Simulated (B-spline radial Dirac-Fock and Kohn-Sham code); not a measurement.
## Magnetic form factor of the 3d shell of Rn⁶⁴⁺

System: radon as Rn⁶⁴⁺ in the configuration [Ar] 3d4.

These are calculated numbers from a radial atomic solver; the model is Dirac-Fock densities. ⟨j_K⟩ is the integral of the 3d radial density with the spherical Bessel function j_K(4πsr), s = sin θ/λ.

| s (Å⁻¹) | ⟨j0⟩ | ⟨j2⟩ | ⟨j4⟩ |
| --- | --- | --- | --- |
| 0 | 1.0000 | 0.0000 | 0.0000 |
| 0.05 | 0.9996 | 0.0002 | 0.0000 |
| 0.06 | 0.9994 | 0.0002 | 0.0000 |
| 0.08 | 0.9989 | 0.0004 | 0.0000 |
| 0.1 | 0.9983 | 0.0007 | 0.0000 |
| 0.12 | 0.9976 | 0.0010 | 0.0000 |
| 0.16 | 0.9957 | 0.0017 | 0.0000 |
| 0.2 | 0.9933 | 0.0027 | 0.0000 |
| 0.25 | 0.9896 | 0.0041 | 0.0000 |
| 0.32 | 0.9830 | 0.0068 | 0.0000 |
| 0.41 | 0.9723 | 0.0110 | 0.0000 |
| 0.51 | 0.9575 | 0.0168 | 0.0001 |
| 0.65 | 0.9319 | 0.0268 | 0.0003 |
| 0.83 | 0.8913 | 0.0424 | 0.0008 |
| 1.05 | 0.8318 | 0.0646 | 0.0019 |
| 1.33 | 0.7441 | 0.0960 | 0.0046 |

Radial moments of the shell: ⟨r²⟩ = 0.02266, ⟨r⁴⟩ = 0.0008582, ⟨r⁶⟩ = 4.890e-05 in powers of bohr.
